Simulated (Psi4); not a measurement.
# MP2, SCS-MP2 and SOS-MP2 from spin components

System: H$_{2}$BF$_{3}$S, singlet, at a GFN2-xTB geometry. Level: MP2/pcseg-1 (Psi4 1.11). Sums are taken with unrounded values, so a last digit can differ.

The Psi4 input:
```
memory 2 GB

molecule mol {
0 1
  B     0.569146    0.496017   -0.016036
  F     1.510091   -0.199044   -0.625709
  F     0.634668    0.584300    1.307499
  F     0.004027    1.498567   -0.662575
  S    -1.217308   -1.080386   -0.106447
  H    -0.725416   -1.796921    0.904358
  H    -1.982457   -0.351400    0.706042
}

set basis pcseg-1
set reference rhf
set freeze_core true

energy('mp2')
print_variables()
```

It gave an SCF energy of -721.753355 Eh, a same-spin correlation energy of -0.209918 Eh and an opposite-spin one of -0.559264 Eh.

Task: Work out the MP2, SCS-MP2 (6/5 and 1/3) and SOS-MP2 (1.3 and 0) correlation and total energies.

Result: MP2: -0.559264 + (-0.209918) = -0.769182 Eh, total -722.522536 Eh, as the program printed. SCS-MP2: 1.2 × (-0.559264) + (-0.209918)/3 = -0.741089 Eh, total -722.494444 Eh. SOS-MP2: 1.3 × (-0.559264) = -0.727043 Eh, total -722.480398 Eh. Opposite spins carry 73 % of the MP2 correlation; same-spin pairs are already kept apart by exchange.
